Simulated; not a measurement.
Po13+, configuration [Kr] 4d10 4f14 5s2 5p5 5d4 (not the ground configuration).

Method: scalar-relativistic Kohn-Sham, r2SCAN, spin-polarised, spherical densities, finite nucleus; open shells are filled with parallel spins first (spin-orbit coupling, left out, can overturn this in heavy ions); meta-GGA in the generalised Kohn-Sham scheme; Fermi nuclear charge, rms radius 5.5628 fm; computed with a radial shooting solver on a logarithmic mesh with Libxc functionals.

Energy parts (Ry):
| part | energy |
|---|---|
| total | -44266.7957 |
| kinetic | 50369.2194 |
| electron-nucleus | -109487.3867 |
| Hartree | 15640.3632 |
| exchange-correlation | -788.9916 |

Orbitals (lengths in bohr, moments of r in powers of bohr; <r^-3> diverges for s and p1/2; r(90%) holds 90 % of the orbital's charge):
\begin{tabular}{lrrrrrr}
orbital & occ. & eigenvalue (Ry) & r(90%) & <r^-3> & <1/r> & <r^2> \\ \hline
1s up & 1 & -6877.450 & 0.0285 & - & 105.2 & 0.0003357 \\
1s down & 1 & -6877.427 & 0.0285 & - & 105.2 & 0.0003357 \\
2s up & 1 & -1258.555 & 0.102 & - & 24.75 & 0.005073 \\
2s down & 1 & -1258.470 & 0.102 & - & 24.75 & 0.005073 \\
2p up & 3 & -1076.360 & 0.0974 & 32590 & 21.54 & 0.004359 \\
2p down & 3 & -1076.282 & 0.0974 & 32590 & 21.54 & 0.004359 \\
3s up & 1 & -319.9125 & 0.247 & - & 9.180 & 0.03252 \\
3s down & 1 & -319.8908 & 0.247 & - & 9.180 & 0.03251 \\
3p up & 3 & -267.8244 & 0.256 & 7653 & 8.252 & 0.03391 \\
3p down & 3 & -267.7935 & 0.256 & 7652 & 8.252 & 0.03390 \\
3d up & 5 & -216.1717 & 0.240 & 911.8 & 7.720 & 0.02814 \\
3d down & 5 & -216.1095 & 0.240 & 911.6 & 7.719 & 0.02814 \\
4s up & 1 & -88.51519 & 0.529 & - & 3.963 & 0.1539 \\
4s down & 1 & -88.43125 & 0.529 & - & 3.959 & 0.1540 \\
4p up & 3 & -71.34822 & 0.570 & 1913 & 3.556 & 0.1764 \\
4p down & 3 & -71.27402 & 0.570 & 1909 & 3.554 & 0.1764 \\
4d up & 5 & -51.87227 & 0.612 & 203.7 & 3.204 & 0.1962 \\
4d down & 5 & -51.78041 & 0.611 & 203.7 & 3.205 & 0.1957 \\
4f up & 7 & -30.51870 & 0.667 & 42.73 & 2.834 & 0.2131 \\
4f down & 7 & -30.40166 & 0.662 & 42.94 & 2.842 & 0.2108 \\
5s up & 1 & -29.83172 & 1.11 & - & 1.745 & 0.6871 \\
5s down & 1 & -29.29304 & 1.10 & - & 1.763 & 0.6791 \\
5p up & 3 & -24.60279 & 1.22 & 429.3 & 1.548 & 0.8382 \\
5p down & 2 & -23.99394 & 1.22 & 439.1 & 1.560 & 0.8308 \\
5d up & 4 & -18.33351 & 1.41 & 40.56 & 1.325 & 1.099 \\
5d down & 0 & -17.68338 & 1.42 & 41.14 & 1.331 & 1.098 \\
\end{tabular}

The highest occupied level is 5d up at -249.44 eV. The spin density at the nucleus is -62.52 e/bohr^3 (1s -6.87, 2s -12.00, 3s 8.22, 4s 29.56, 5s -81.42).

The run behind this took 0.34 s of wall time on one thread (processor not recorded).
